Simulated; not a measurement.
Reaction (ligand exchange at a Ge–O bond): `C[O][GeH]([F])[S]C` + NH₃ → `C[S][GeH]([NH2])[F]` + CH₃OH

Computed with an electronic-structure code on PBE0-D4/def2-TZVP structures; ΔE is electronic, products minus reactants. CBS: MP2 limit from def2 TZ/QZ plus the TZ coupled-cluster correction, frozen cores. This one scheme is used for every species. For Ge outer-core shells are correlated without core-valence functions, which leaves a few kJ/mol of doubt a bond. Scalar relativity is left out up to krypton. Each species was taken in one conformer, which may not be the lowest.

| species | CCSD/CBS(def2) energy (Eh) |
| --- | --- |
| `C[O][GeH]([F])[S]C` | -2729.19518 |
| NH₃ | -56.50119 |
| `C[S][GeH]([NH2])[F]` | -2670.08429 |
| CH₃OH | -115.60252 |

Q: Work out ΔE.

A: ΔE = (-2670.08429) + (-115.60252) − (-2729.19518) − (-56.50119) = 0.00956 Eh = +6.0 kcal/mol. CCSD(T)/CBS gives +6.3 kcal/mol.

Largest T1 diagnostic among the species: 0.012.

Wall times of runs on species here: PBE0-D4/def2-TZVP vibrational analysis (2 runs), 7.5 to 29 s each. They ran on 2 threads of AMD EPYC 7R13 (where recorded). Some shared hosts; development build.
